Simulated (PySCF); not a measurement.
# Relative stability

The two ends of one reaction step of CH₈AlNO, singlet (PBE0-D4/def2-TZVP).

A:

```csv
atom,x (Å),y (Å),z (Å)
Al1,-0.5083,0.3798,-0.3304
N2,1.2020,0.8393,0.6969
C3,-0.9128,-1.4687,0.2079
O4,0.3284,0.6394,-1.8350
H5,1.1104,1.6534,1.2938
H6,-1.5211,1.5375,0.1335
H7,1.5868,0.0784,1.2448
H8,1.8484,1.0602,-0.0573
H9,-1.1511,-1.5459,1.2752
H10,-0.0879,-2.1596,0.0010
H11,-1.7853,-1.8571,-0.3285
H12,-0.1097,0.7350,-2.6767
```

B:

```tsv
atom	x (Å)	y (Å)	z (Å)
Al1	0.3747	-0.0512	-0.4354
N2	1.8367	0.3568	0.4695
C3	-0.8799	-1.4003	0.1928
O4	0.2013	0.7743	-1.9145
H5	-0.6321	1.9199	1.1274
H6	-1.3258	1.8856	0.8467
H7	2.1120	-0.0636	1.3409
H8	2.5352	1.0119	0.1585
H9	-0.7805	-1.5731	1.2679
H10	-0.7153	-2.3602	-0.3065
H11	-1.9172	-1.1138	-0.0024
H12	-0.5338	0.6386	-2.5081
```

PySCF 2.14 with density fitting (its default auxiliary sets; JK sets also for MP2 and CCSD(T)); basis: def2-TZVPP; cores frozen in the correlated methods. B3LYP uses VWN-RPA correlation.

Task: Which structure is lower at CCSD(T), and by how much? (To be estimated.)

Result: By the calculation: A, by 0.390 eV (electronic energy, against the other). By their contacts, A is CH₈AlNO ([CH3][AlH]([NH3])[OH]) and B is a complex of CH₆AlNO ([CH3][Al]([NH2])[OH]) + H₂.

All methods give the same order:

```json
{"method": "SPW92", "E(B) − E(A) (eV)": "0.523"}
{"method": "PBE-D4", "E(B) − E(A) (eV)": "0.354"}
{"method": "r2SCAN-D4", "E(B) − E(A) (eV)": "0.364"}
{"method": "PBE0-D4", "E(B) − E(A) (eV)": "0.433"}
{"method": "B3LYP-D4", "E(B) − E(A) (eV)": "0.325"}
{"method": "BHLYP-D4", "E(B) − E(A) (eV)": "0.414"}
{"method": "wB97M-V", "E(B) − E(A) (eV)": "0.372"}
{"method": "HF", "E(B) − E(A) (eV)": "0.440"}
{"method": "MP2", "E(B) − E(A) (eV)": "0.329"}
{"method": "CCSD", "E(B) − E(A) (eV)": "0.406"}
{"method": "CCSD(T)", "E(B) − E(A) (eV)": "0.390"}
```

T1 diagnostic: at most 0.011.

Labels in which every atom is bracketed show which atoms are joined, not bond orders.

For scale, one of the runs: CCSD(T)/def2-TZVPP, 247 basis functions, launched by `OMP_NUM_THREADS=4 python run.py`. Hardware: 4 CPU threads of an Arm Neoverse V1, shared host. Wall time 18 min; peak host memory 4.9 GiB.
